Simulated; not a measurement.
Nudged elastic band run: C₄H₁₂AlCl

input.yaml

```yaml
crystal:
  periodic: [false, false, false]
  atoms:
    - { symbol: Al, position_ang: [-0.048815, 0.472053, -0.088719] }
    - { symbol: H, position_ang: [-0.168211, 0.877605, 1.453636] }
    - { symbol: C, position_ang: [1.731045, 0.472767, -0.965874] }
    - { symbol: H, position_ang: [1.822258, -0.422859, -1.582292] }
    - { symbol: H, position_ang: [1.747331, 1.297968, -1.682476] }
    - { symbol: C, position_ang: [2.953523, 0.585752, -0.039684] }
    - { symbol: H, position_ang: [3.886904, 0.605369, -0.597317] }
    - { symbol: H, position_ang: [2.917373, 1.490674, 0.561272] }
    - { symbol: H, position_ang: [3.00971, -0.252302, 0.650336] }
    - { symbol: C, position_ang: [-1.727057, 0.204638, -1.11276] }
    - { symbol: H, position_ang: [-2.372156, -0.472208, -0.55114] }
    - { symbol: H, position_ang: [-2.265346, 1.155568, -1.112758] }
    - { symbol: C, position_ang: [-1.590499, -0.297988, -2.559776] }
    - { symbol: H, position_ang: [-2.555942, -0.396011, -3.050341] }
    - { symbol: H, position_ang: [-0.99047, 0.377715, -3.163108] }
    - { symbol: H, position_ang: [-1.110258, -1.27201, -2.601406] }
    - { symbol: Cl, position_ang: [0.173425, -2.508637, 1.141444] }
    - { symbol: H, position_ang: [0.057584, -2.072095, 2.326165] }
basis:
  gaussian: { orbitals: "6-31G*" }
hamiltonian:
  xc: hf
neb:
  order_check: false
  images: 1
  f_tol: 0.05
  max_iterations: 60
  climbing: true
  final_atoms:
    - { symbol: Al, position_ang: [0.23968126, -0.91397812, -0.62059379] }
    - { symbol: H, position_ang: [-0.53702472, 1.41290486, 3.00691941] }
    - { symbol: C, position_ang: [1.89309837, -0.02142674, -1.21913381] }
    - { symbol: H, position_ang: [2.36841016, -0.68222913, -1.94852855] }
    - { symbol: H, position_ang: [1.62166938, 0.86987646, -1.78504003] }
    - { symbol: C, position_ang: [2.92182991, 0.34341737, -0.13258026] }
    - { symbol: H, position_ang: [3.81322309, 0.78963848, -0.56464718] }
    - { symbol: H, position_ang: [2.51652033, 1.05870663, 0.57835047] }
    - { symbol: H, position_ang: [3.23306147, -0.52967525, 0.43165089] }
    - { symbol: C, position_ang: [-1.5653665, -0.69880146, -1.3848426] }
    - { symbol: H, position_ang: [-1.9234659, -1.6844604, -1.68509325] }
    - { symbol: H, position_ang: [-2.23717254, -0.39870996, -0.57949544] }
    - { symbol: C, position_ang: [-1.699126, 0.2818571, -2.56282833] }
    - { symbol: H, position_ang: [-2.72340162, 0.33989862, -2.92074816] }
    - { symbol: H, position_ang: [-1.39850094, 1.28847836, -2.28488702] }
    - { symbol: H, position_ang: [-1.08075912, -0.01508007, -3.40574138] }
    - { symbol: Cl, position_ang: [0.40505234, -2.30247917, 0.98933728] }
    - { symbol: H, position_ang: [-0.37732998, 0.70806141, 3.11310376] }
  initial_path:
    images:
      - { positions_ang: [[-0.048815, 0.472053, -0.088719], [-0.168211, 0.877605, 1.453636], [1.731045, 0.472767, -0.965874], [1.822258, -0.422859, -1.582292], [1.747331, 1.297968, -1.682476], [2.953523, 0.585752, -0.039684], [3.886904, 0.605369, -0.597317], [2.917373, 1.490674, 0.561272], [3.00971, -0.252302, 0.650336], [-1.727057, 0.204638, -1.11276], [-2.372156, -0.472208, -0.55114], [-2.265346, 1.155568, -1.112758], [-1.590499, -0.297988, -2.559776], [-2.555942, -0.396011, -3.050341], [-0.99047, 0.377715, -3.163108], [-1.110258, -1.27201, -2.601406], [0.173425, -2.508637, 1.141444], [0.057584, -2.072095, 2.326165]] }
      - { positions_ang: [[-0.00336815, 0.0027173, -0.00146667], [-0.0123341, 0.00880453, 1.90850258], [1.70723519, -0.00278026, -0.97843494], [2.03616831, -1.04997201, -1.14375608], [1.57603479, 0.50229036, -1.95807627], [2.75824758, 0.73524164, -0.16534027], [3.68103992, 0.12103102, -0.10795006], [2.989981, 1.70527379, -0.65265184], [2.3724844, 0.91923964, 0.85897895], [-1.70472389, 0.00193639, -0.99446669], [-2.26729329, -0.92705312, -0.7649431], [-2.30912103, 0.88343964, -0.69470842], [-1.42142102, 0.0663956, -2.48646626], [-2.33597303, -0.21381945, -3.04967537], [-1.11949608, 1.09830347, -2.76204212], [-0.60179976, -0.6382564, -2.73877709], [0.09533392, -2.39347187, 0.80444636], [0.02940422, -0.97332128, 1.95202928]] }
      - { positions_ang: [[0.23968126, -0.91397812, -0.62059379], [-0.53702472, 1.41290486, 3.00691941], [1.89309837, -0.02142674, -1.21913381], [2.36841016, -0.68222913, -1.94852855], [1.62166938, 0.86987646, -1.78504003], [2.92182991, 0.34341737, -0.13258026], [3.81322309, 0.78963848, -0.56464718], [2.51652033, 1.05870663, 0.57835047], [3.23306147, -0.52967525, 0.43165089], [-1.5653665, -0.69880146, -1.3848426], [-1.9234659, -1.6844604, -1.68509325], [-2.23717254, -0.39870996, -0.57949544], [-1.699126, 0.2818571, -2.56282833], [-2.72340162, 0.33989862, -2.92074816], [-1.39850094, 1.28847836, -2.28488702], [-1.08075912, -0.01508007, -3.40574138], [0.40505234, -2.30247917, 0.98933728], [-0.37732998, 0.70806141, 3.11310376]] }
```

Run as:

```bash
$ dft run input.yaml --threads 2 --pin off --max-ram 3072MiB --backend cpu --events-out ev --progress --plain --runs-dir out
```

Output, in part (warnings, iteration lines, the closing report on the highest movable image, with atoms numbered from 0):

```
NEB end point (image 0): max|allowed force component| = 1.118e-2 eV/Å (the criterion of neb.relax_end_points is 1.000e-2)
NEB end point (image 2): max|allowed force component| = 2.190e-2 eV/Å (the criterion of neb.relax_end_points is 1.000e-2)
NEB iter   1: max|band force component| = 5.520e0 eV/Å  barrier→ = 1.5390 eV  barrier← = 3.1156 eV  Δτ_max = 0.1987 Å  (103 SCF iters)
NEB iter   2: max|band force component| = 4.367e0 eV/Å  barrier→ = 0.8728 eV  barrier← = 2.4494 eV  Δτ_max = 0.1843 Å  (32 SCF iters)
NEB iter   3: max|band force component| = 3.744e0 eV/Å  barrier→ = 0.3140 eV  barrier← = 1.8907 eV  Δτ_max = 0.1985 Å  (30 SCF iters)
NEB iter   4: max|band force component| = 1.591e0 eV/Å  barrier→ = 0.0000 eV  barrier← = 1.5766 eV  Δτ_max = 0.1969 Å  (30 SCF iters)
NEB iter   5: max|band force component| = 9.989e-1 eV/Å  barrier→ = 0.0000 eV  barrier← = 1.5766 eV  Δτ_max = 0.1968 Å  (30 SCF iters)
NEB iter   6: max|band force component| = 9.954e-1 eV/Å  barrier→ = 0.0000 eV  barrier← = 1.5766 eV  Δτ_max = 0.0999 Å  (28 SCF iters)
NEB iter   7: max|band force component| = 6.796e-1 eV/Å  barrier→ = 0.0000 eV  barrier← = 1.5766 eV  Δτ_max = 0.1022 Å  (29 SCF iters)
NEB iter   8: max|band force component| = 2.364e0 eV/Å  barrier→ = 0.0000 eV  barrier← = 1.5766 eV  Δτ_max = 0.0499 Å  (28 SCF iters)
NEB iter   9: max|band force component| = 2.604e-1 eV/Å  barrier→ = -1.3599 eV  barrier← = 0.2167 eV  CI = image 1  Δτ_max = 0.1000 Å  (30 SCF iters)
NEB iter  10: max|band force component| = 2.365e-1 eV/Å  barrier→ = -1.3241 eV  barrier← = 0.2525 eV  CI = image 1  Δτ_max = 0.1002 Å  (30 SCF iters)
NEB iter  11: max|band force component| = 2.533e-1 eV/Å  barrier→ = -1.2901 eV  barrier← = 0.2866 eV  CI = image 1  Δτ_max = 0.2000 Å  (30 SCF iters)
NEB iter  12: max|band force component| = 4.218e-1 eV/Å  barrier→ = -1.2444 eV  barrier← = 0.3322 eV  CI = image 1  Δτ_max = 0.2000 Å  (29 SCF iters)
NEB iter  13: max|band force component| = 1.261e0 eV/Å  barrier→ = -1.0062 eV  barrier← = 0.5704 eV  CI = image 1  Δτ_max = 0.1003 Å  (28 SCF iters)
NEB iter  14: max|band force component| = 1.937e0 eV/Å  barrier→ = -0.7357 eV  barrier← = 0.8410 eV  CI = image 1  Δτ_max = 0.1947 Å  (28 SCF iters)
NEB iter  15: max|band force component| = 2.814e0 eV/Å  barrier→ = -0.2155 eV  barrier← = 1.3611 eV  CI = image 1  Δτ_max = 0.2000 Å  (28 SCF iters)
NEB iter  16: max|band force component| = 2.752e0 eV/Å  barrier→ = 0.0390 eV  barrier← = 1.6156 eV  CI = image 1  Δτ_max = 0.2000 Å  (29 SCF iters)
NEB iter  17: max|band force component| = 2.092e0 eV/Å  barrier→ = 0.2461 eV  barrier← = 1.8228 eV  CI = image 1  Δτ_max = 0.1949 Å  (28 SCF iters)
NEB iter  18: max|band force component| = 2.865e0 eV/Å  barrier→ = 0.7834 eV  barrier← = 2.3601 eV  CI = image 1  Δτ_max = 0.1968 Å  (29 SCF iters)
NEB iter  19: max|band force component| = 1.086e0 eV/Å  barrier→ = 0.7138 eV  barrier← = 2.2904 eV  CI = image 1  Δτ_max = 0.1964 Å  (30 SCF iters)
NEB iter  20: max|band force component| = 9.819e-1 eV/Å  barrier→ = 0.8192 eV  barrier← = 2.3958 eV  CI = image 1  Δτ_max = 0.1370 Å  (30 SCF iters)
NEB iter  21: max|band force component| = 6.027e-1 eV/Å  barrier→ = 0.7382 eV  barrier← = 2.3148 eV  CI = image 1  Δτ_max = 0.1452 Å  (30 SCF iters)
NEB iter  22: max|band force component| = 2.586e-1 eV/Å  barrier→ = 0.7053 eV  barrier← = 2.2820 eV  CI = image 1  Δτ_max = 0.0422 Å  (29 SCF iters)
NEB iter  23: max|band force component| = 1.842e-1 eV/Å  barrier→ = 0.6962 eV  barrier← = 2.2728 eV  CI = image 1  Δτ_max = 0.0507 Å  (31 SCF iters)
NEB iter  24: max|band force component| = 1.732e-1 eV/Å  barrier→ = 0.6869 eV  barrier← = 2.2636 eV  CI = image 1  Δτ_max = 0.0515 Å  (30 SCF iters)
NEB iter  25: max|band force component| = 1.747e-1 eV/Å  barrier→ = 0.6826 eV  barrier← = 2.2593 eV  CI = image 1  Δτ_max = 0.0277 Å  (32 SCF iters)
NEB iter  26: max|band force component| = 9.357e-2 eV/Å  barrier→ = 0.6841 eV  barrier← = 2.2607 eV  CI = image 1  Δτ_max = 0.0233 Å  (31 SCF iters)
NEB iter  27: max|band force component| = 7.923e-2 eV/Å  barrier→ = 0.6833 eV  barrier← = 2.2599 eV  CI = image 1  Δτ_max = 0.0236 Å  (32 SCF iters)
NEB iter  28: max|band force component| = 8.144e-2 eV/Å  barrier→ = 0.6820 eV  barrier← = 2.2586 eV  CI = image 1  Δτ_max = 0.0118 Å  (31 SCF iters)
NEB iter  29: max|band force component| = 2.584e-2 eV/Å  barrier→ = 0.6817 eV  barrier← = 2.2584 eV  CI = image 1  Δτ_max = 0.0000 Å  (62 SCF iters)
Total energy: -23396.47176200 eV, -859.8044785553 hartree
Atom 0 at     0.036826     0.073356    -0.198670 Å, force    -0.002813    -0.016499     0.001323 eV/Å
Atom 1 at    -0.106471     0.187364     1.489419 Å, force    -0.002764     0.010010     0.008531 eV/Å
Atom 2 at     1.837734     0.507704    -0.870380 Å, force    -0.010551    -0.014291    -0.025675 eV/Å
Atom 3 at     2.069787    -0.184556    -1.681045 Å, force    -0.002073     0.007405     0.013970 eV/Å
Atom 4 at     1.783167     1.487898    -1.346823 Å, force     0.009405     0.011569    -0.000484 eV/Å
Atom 5 at     2.983532     0.500289     0.154027 Å, force     0.014142    -0.001520     0.007562 eV/Å
Atom 6 at     3.933959     0.750998    -0.308950 Å, force     0.008300     0.001866     0.005551 eV/Å
Atom 7 at     2.812012     1.219326     0.949906 Å, force     0.002091     0.001410     0.003552 eV/Å
Atom 8 at     3.098233    -0.474354     0.618451 Å, force     0.000827    -0.003414    -0.003485 eV/Å
Atom 9 at    -1.691905     0.220315    -1.132297 Å, force    -0.024459    -0.007892    -0.004408 eV/Å
Atom 10 at    -2.479650    -0.192770    -0.505034 Å, force     0.003401     0.000132     0.016367 eV/Å
Atom 11 at    -1.930265     1.280089    -1.234501 Å, force    -0.007967     0.016304     0.006173 eV/Å
Atom 12 at    -1.743172    -0.441260    -2.521594 Å, force     0.017275    -0.013926    -0.011500 eV/Å
Atom 13 at    -2.712656    -0.307814    -2.993552 Å, force     0.000454     0.005035    -0.001381 eV/Å
Atom 14 at    -0.997911    -0.022741    -3.192630 Å, force    -0.005278     0.000038    -0.011198 eV/Å
Atom 15 at    -1.560114    -1.510245    -2.461277 Å, force    -0.002143    -0.002587    -0.001372 eV/Å
Atom 16 at     0.147632    -2.273885     0.795782 Å, force    -0.001424     0.016170    -0.000166 eV/Å
Atom 17 at    -0.010339    -0.973715     1.464371 Å, force     0.003575    -0.009809    -0.003360 eV/Å
Dipole moment:    -0.033494     0.366831    -0.089368 e Å
```

The run converged. Neighbouring images differ by up to 2.3 eV, so the band resolves the path poorly. The order of the stationary point at the top wasn't checked. Another band between the same ends, with other settings, climbed to 0.121 eV only, so this may not be the lowest route. So few images can step over the top or miss a turn of the path. The orbitals stay closed-shell, which can raise the energy where a bond breaks towards radicals; this wasn't checked here.

Final band (atoms are numbered from 1 in the order of the input):

| image | path coordinate (Å) | energy (eV) | Al1–H2 (Å) | Cl17–H18 (Å) | Al1–Cl17 (Å) |
| --- | --- | --- | --- | --- | --- |
| 0 | 0.00 | 0.00 | 1.60 | 1.27 | 3.23 |
| 1 | 2.05 | 0.68 | 1.70 | 1.47 | 2.55 |
| 2 | 7.35 | -1.58 | 4.38 | 3.77 | 2.13 |

The run took 82 s on 2 threads of Arm Neoverse V1, with other jobs on the host, peak memory 0.31 GiB.
